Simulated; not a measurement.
Cost and result for the atomization energy of CH5BClFGe (10 atoms, 10 bonds).

Z-matrix (Å, degrees):
```
B
Cl 1 2.013
Ge 1 2.025 2 72.6
H 1 1.192 2 109.0 3 -111.5
H 1 1.190 2 109.3 3 111.4
C 3 1.934 1 136.0 2 -74.0
F 3 1.738 1 119.0 2 87.8
H 6 1.090 3 109.1 1 117.5
H 6 1.090 3 110.0 1 -3.5
H 6 1.091 3 109.0 1 -123.6
```

Charge 0, multiplicity 1. Correlated methods include outer-core shells of Ge, which these sets cover unevenly. Scalar relativity is left out up to krypton. The bonds changed during the relaxation, so this is another structure than the one it started from. Geometry: relaxed with PBE0-D4/def2-TZVP. Program: an electronic-structure code. All runs use 4 threads of an Arm Neoverse V2 on a shared host. Times are those of one run each, without the atoms' runs, and a repeat can differ threefold. Electronic energies, without spin–orbit coupling; frozen cores. CCSD(T)/CBS adds CCSD(T) − MP2 in def2-TZVPP to the MP2 limit, and its time is that of the two runs behind it. T1 = 0.012. With those shells the extrapolation isn't a true limit. B3LYP takes the VWN-RPA correlation (the form of Gaussian; ORCA's B3LYP/G).

CCSD(T)/CBS is a level of theory with its own doubt, some kJ/mol a heavy atom from the limit and from the frozen cores, so smaller differences don't rank the functionals.

| level | functions | wall time | atomization (kcal/mol) | difference from CCSD(T)/CBS | per bond |
| --- | --- | --- | --- | --- | --- |
| PBE-D4/def2-TZVPP (with forces) | 253 | 2.4 s | 838.4 | 15.7 | 1.6 |
| PBE0-D4/def2-TZVPP | 253 | 3.2 s | 824.5 | 1.8 | 0.2 |
| B3LYP-D4/def2-TZVPP (with forces) | 253 | 4.7 s | 818.9 | -3.8 | -0.4 |
| r2SCAN-D4/def2-TZVPP (with forces) | 253 | 4.8 s | 830.4 | 7.7 | 0.8 |
| B2PLYP/def2-TZVPP | 253 | 5.5 s | 812.6 | -10.1 | -1.0 |
| ωB97X-V/def2-TZVPP | 253 | 8 s | 825.0 | 2.3 | 0.2 |
| ωB97M-V/def2-TZVPP (with forces) | 253 | 12 s | 823.3 | 0.6 | 0.1 |
| MP2/def2-QZVPP | 480 | 22 s | 831.2 | 8.5 | 0.8 |
| CCSD(T)/def2-TZVPP | 253 | 3.3 min | 804.1 | -18.6 | -1.9 |
| CCSD(T)/CBS(def2) | – | 3.7 min | 822.7 | 0.0 | 0.0 |

The D4 term adds +8.6 kcal/mol with B3LYP and +4.5 kcal/mol with PBE0; it sums over pairs of atoms, weighted by their polarisabilities, and B3LYP, whose exchange is more repulsive, gets the larger term. In def2-TZVPP, CCSD(T) changes the Hartree–Fock value by +195.4 kcal/mol (the triples alone add +13.4 kcal/mol) and MP2 changes it by +211.6 kcal/mol; breaking electron pairs costs correlation energy, which Hartree–Fock lacks. From PBE to PBE0 (25 % exact exchange), in def2-TZVPP and without D4, the atomization energy moves by −13.1 kcal/mol: exact exchange takes away binding that semilocal exchange gives to molecules.

For some Ge, Se and Sn compounds the MP2-based and the directly extrapolated limit differ by 10 to 25 kJ/mol.
